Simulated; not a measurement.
All-electron atom: the berkelium ion Bk+ in [Rn] 5f9 7s1. All-electron calculation, scalar-relativistic Kohn-Sham, PBEsol, spin-unpolarised, spherical densities, point nucleus. Program: a radial shooting solver on a logarithmic mesh with Libxc functionals.

Unscreened Slater integrals over Kohn-Sham orbitals (eV). Empty in this configuration: 6d.

\begin{tabular}{lr}
integral & value \\ \hline
F0(7s,7s) & 6.8051 \\
F0(7s,5f) & 8.5890 \\
G3(7s,5f) & 0.53710 \\
F0(7s,6p) & 8.3405 \\
G1(7s,6p) & 0.87489 \\
F0(7s,6s) & 8.5436 \\
G0(7s,6s) & 0.32407 \\
F0(7s,6d) & 7.3156 \\
G2(7s,6d) & 3.0852 \\
F0(5f,5f) & 20.265 \\
F2(5f,5f) & 9.8445 \\
F4(5f,5f) & 6.3630 \\
F6(5f,5f) & 4.6497 \\
F0(5f,6p) & 16.331 \\
F2(5f,6p) & 7.2008 \\
G2(5f,6p) & 4.9020 \\
G4(5f,6p) & 3.5638 \\
F0(5f,6s) & 19.046 \\
G3(5f,6s) & 6.0226 \\
F0(5f,6d) & 10.448 \\
F2(5f,6d) & 3.0561 \\
F4(5f,6d) & 1.5684 \\
G1(5f,6d) & 1.8435 \\
G3(5f,6d) & 1.3099 \\
G5(5f,6d) & 0.96608 \\
F0(6p,6p) & 14.583 \\
F2(6p,6p) & 7.9385 \\
F0(6p,6s) & 16.092 \\
G1(6p,6s) & 9.7943 \\
F0(6p,6d) & 10.048 \\
F2(6p,6d) & 4.3000 \\
G1(6p,6d) & 4.4219 \\
G3(6p,6d) & 2.7350 \\
F0(6s,6s) & 18.426 \\
F0(6s,6d) & 10.429 \\
G2(6s,6d) & 1.9127 \\
F0(6d,6d) & 8.1903 \\
F2(6d,6d) & 4.1684 \\
F4(6d,6d) & 2.7065 \\
\end{tabular}

Derived for the open shells (J is the average intra-shell exchange parameter used in DFT+U). 5f: F4/F2 = 0.646, F6/F2 = 0.472, J = (286 F2 + 195 F4 + 250 F6)/6435 = 0.8110 eV.

Run time: the run behind this needed 0.2 s of wall time on one thread (processor not recorded).
